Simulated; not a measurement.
Reactions of H3NSSi (`N[Si]S`).

Program: an electronic-structure code. Geometries: PBE0-D4/def2-TZVP. ΔE: electronic, gas phase. CBS: MP2 limit from def2 TZ/QZ plus the TZ coupled-cluster correction, frozen cores. Small cases extrapolate CCSD(T) itself. DFT in def2-TZVPP. def2 core potentials past Kr. For Br, In outer-core shells are correlated without core-valence functions, which leaves a few kJ/mol of doubt a bond. Scalar relativity is left out up to krypton. Each species was taken in one conformer, which may not be the lowest.

```
                                                             reaction  PBE0-D4 (kcal/mol)  ωB97X-V (kcal/mol)  ωB97M-V (kcal/mol)  CCSD(T)/CBS(def2) (kcal/mol)
                            `N[Si]S` + `CC(C)C` → `C[Si]S` + `CC(C)N`                30.3                31.1                31.4                          31.2
                                    `N[Si]S` + `CC` → `CC[Si]S` + NH₃                28.3                29.5                29.3                          28.6
                          `N[Si]S` + `CC(C)CO` → `CC(C)[Si]N` + `OCS`                34.9                34.7                35.0                          34.9
`N[Si]S` + `[CH3][In]([Cl])[Br]` → `S[Si]Br` + `[CH3][In]([NH2])[Cl]`                23.8                24.8                24.1                          23.0
                            `N[Si]S` + `C[Si]N` → `N[Si]N` + `C[Si]S`                 1.5                 1.6                 1.6                           1.4
```

Largest T1 diagnostic: 0.014, for `C[Si]S`.

Extrapolated directly: `N[Si]S` + `CC` → `CC[Si]S` + NH₃.

Wall times of runs on species here (4 to 15 atoms): PBE0-D4/def2-TZVPP single point (15 runs), 0.46 to 13 s each; B97M-V/def2-TZVPP single point (14 runs), 1.2 to 31 s each; PBE0-D4/def2-TZVP relaxation (15 runs), 2.4 to 99 s each; PBE0-D4/def2-TZVP vibrational analysis (14 runs), 7.5 s to 6.8 min each. They ran on 2 to 4 threads of various AMD EPYC, Arm Neoverse and Intel Xeon processors (where recorded). Some hosts were shared with other jobs. The program was a development build.
